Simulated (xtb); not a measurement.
Someone meant to run GFN2-xTB (xtb) on C4H5 (SMILES [CH2-]C#CC), charge -1, singlet, at a GFN2-xTB geometry, atoms displaced at random by about 0.06 Å a coordinate.

xtb was given this input:
```
$ xtb mol.xyz --gfn 2 --chrg -1 --uhf 0 --opt --iterations 3 --json

# file mol.xyz
9

C      0.01401048     0.00912149     2.03268085
C      0.00127336    -0.05126261     0.67458856
C      0.12216546    -0.44094547    -0.62576650
C      0.03422569     0.28794380    -1.98554598
H     -0.86605738     0.00851883     2.59999285
H      0.93093786    -0.03870659     2.52524715
H     -0.02400251     1.36057300    -1.87540732
H      0.90784803    -0.05739434    -2.44652977
H     -0.87260853    -0.08195600    -2.49336485
```

Output, abridged:

```
          :  Broyden damping             0.4000000          :
          :  net charge                         -1          :
          :  unpaired electrons                  0          :
          ...................................................

 iter      E             dE          RMSdq      gap      omega  full diag
   1    -11.2815064 -0.112815E+02  0.610E+00    3.74       0.0  T
   2    -11.2970881 -0.155817E-01  0.362E+00    3.44       1.0  T
   3    -11.2397875  0.573005E-01  0.354E+00    3.76       1.0  T

   *** convergence criteria cannot be satisfied within 3 iterations ***

         #    Occupation            Energy/Eh            Energy/eV
      -------------------------------------------------------------
         1        2.0000           -0.4026578             -10.9569
       ...           ...                  ...                  ...
         5        2.0000           -0.2936717              -7.9912
         6        2.0000           -0.2547749              -6.9328
         7        2.0000           -0.2280891              -6.2066
         8        2.0000           -0.2002513              -5.4491
         9        2.0000           -0.1294070              -3.5213
        10        2.0000           -0.1014669              -2.7611
ERROR STOP

Error termination. Backtrace:
        11        2.0000           -0.0572430              -1.5577 (HOMO)
        12                          0.0808510               2.2001 (LUMO)
        13                          0.1106106               3.0099
        14                          0.3004498               8.1757
        15                          0.3424802               9.3194
        16                          0.4071781              11.0799
       ...                                ...                  ...
        21                          1.0827436              29.4630
      -------------------------------------------------------------
                  HL-Gap            0.1380940 Eh            3.7577 eV
             Fermi-level            0.0118040 Eh            0.3212 eV

########################################################################
[ERROR] Program stopped due to fatal error
-3- Single point calculation terminated
-2- xtb_calculator_singlepoint: Electronic structure method terminated
-1- scf: Self consistent charge iterator did not converge
########################################################################

abnormal termination of xtb
```

Find the mistake and give the fix.

--iterations 3 is too few SCF cycles. The run doesn't converge: `-1- scf: Self consistent charge iterator did not converge`. Mend: leave the default.
```diff
-$ xtb mol.xyz --gfn 2 --chrg -1 --uhf 0 --opt --iterations 3 --json
+$ xtb mol.xyz --gfn 2 --chrg -1 --uhf 0 --opt --json
```
The mended run converges to -11.15312 Eh.
